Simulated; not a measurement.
Results of a calculation; reference values are marked as such.
Fm31+, configuration [Xe] 4f14 5d1. Level of theory: scalar-relativistic Kohn-Sham, r2SCAN, spin-polarised, spherical densities, finite nucleus; open shells are filled with parallel spins first (spin-orbit coupling, left out, can overturn this in heavy ions); meta-GGA in the generalised Kohn-Sham scheme; Fermi nuclear charge, rms radius 5.89 fm (estimated from 0.836 A^(1/3) + 0.57 fm) (a radial shooting solver on a logarithmic mesh with Libxc functionals).

X-ray form factor f0, the Fourier transform of the density (f0(0) = 69):

| sin(theta)/lambda (1/angstrom) | f0 (electrons) |
|---|---|
| 0.05 | 68.869 |
| 0.1 | 68.479 |
| 0.15 | 67.837 |
| 0.2 | 66.959 |
| 0.25 | 65.862 |
| 0.3 | 64.568 |
| 0.4 | 61.491 |
| 0.5 | 57.947 |
| 0.6 | 54.157 |
| 0.8 | 46.574 |
| 1 | 39.773 |
| 1.25 | 32.849 |
| 1.5 | 27.474 |
| 2 | 20.019 |

Run time: the calculation behind this took 0.27 s on one thread (processor not recorded).
